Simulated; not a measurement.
Reaction (redistribution): `NBO[SiH3]` + `C=C(C)[SiH3]` → `C=C([SiH3])BN` + `CO[SiH3]`

Program: an electronic-structure code. Geometries: PBE0-D4/def2-TZVP. ΔE: electronic, gas phase. CCSD(T)/CBS adds triple-zeta CCSD(T) − MP2 to the extrapolated MP2 energy (def2 sets, frozen cores). Functionals use def2-TZVPP. B3LYP here is the variant with VWN-RPA as its local correlation; programs differ in this. One conformer a species, not always the lowest.

(1) Is it downhill or uphill in electronic energy at CCSD(T)/CBS, and by how much? (Best estimate.)

(2) What do these levels give: PBE0-D4, B3LYP-D4, r2SCAN, BHLYP, MP2/def2-QZVPP, MP2/CBS(def2)? (Best estimate.)

Largest T1 diagnostic among the species: 0.013.

Results:

(1) The program gave: Uphill: ΔE = +39.4 kcal/mol.

(2) The program gave: PBE0-D4 38.6, B3LYP-D4 38.7, r2SCAN 39.5, BHLYP 40.4, MP2/def2-QZVPP 40.5, MP2/CBS(def2) 40.6 kcal/mol.

Leaving LDA and LC-ωPBE aside and taking each functional with its dispersion term where it has one, the values, not all of them listed here, spread over 3.4 kcal/mol, from revPBE-D4 to r2SCAN0-D4. LDA lies +1.5 kcal/mol from PBE without D4. At CCSD(T), def2-SVP lies +1.2 kcal/mol from the extrapolated value and def2-TZVPP −0.3 kcal/mol. From BLYP to BHLYP (50 % exact exchange), in def2-TZVPP and without D4, ΔE moves by +2.1 kcal/mol.

Wall times of runs on species here (9 to 13 atoms): revPBE-D4/def2-TZVPP single point (4 runs), 1.8 to 3.1 s each; PBE0-D4/def2-TZVP vibrational analysis (4 runs), 80 s to 3.3 min each. They ran on 2 to 4 threads of various AMD EPYC, Arm Neoverse and Intel Xeon processors (where recorded). Some hosts were shared, and the program was a development build.
